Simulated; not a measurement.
Gas-phase electronic energies from the program, PBE0-D4/def2-TZVP geometries. CBS: MP2 limit from def2 TZ/QZ plus the TZ coupled-cluster correction, frozen cores. Functionals use def2-TZVPP. Each species was taken in one conformer, which may not be the lowest.

`C[C@H](F)[Si@H](F)Cl` + silanol → `F[SiH](Cl)O[SiH3]` + `CCF`  (ligand exchange at the Si–C bond)

Is it downhill or uphill in electronic energy at CCSD(T)/CBS, and by how much? (An estimate is asked.)

The calculation gave: Downhill: ΔE = -37.4 kcal/mol.

What do these levels give: PBE-D4, r2SCAN-D4, B2PLYP, PBE, SCS-MP2/def2-TZVPP, MP2/CBS(def2)? (Best estimate.)

The calculation gave: PBE-D4 -33.0, r2SCAN-D4 -36.5, B2PLYP -38.1, PBE -33.1, SCS-MP2/def2-TZVPP -38.7, MP2/CBS(def2) -37.9 kcal/mol.

Largest T1 diagnostic among the species: 0.011.

From PBE to PBE0 (25 % exact exchange), in def2-TZVPP and without D4, ΔE moves by −2.2 kcal/mol. In def2-TZVPP, CCSD(T) changes the Hartree–Fock value by +6.0 kcal/mol (the triples alone add +0.9 kcal/mol) and MP2 changes it by +5.5 kcal/mol.

Wall-clock times of runs on species here (6 to 11 atoms): PBE-D4/def2-TZVPP single point (4 runs), 1.1 to 2.7 s each; CCSD(T)/def2-TZVPP single point (4 runs), 5.5 s to 4.9 min each. They ran on 2 to 4 threads of Arm Neoverse V2 (where recorded). Some hosts were shared with other jobs. The program was a development build.
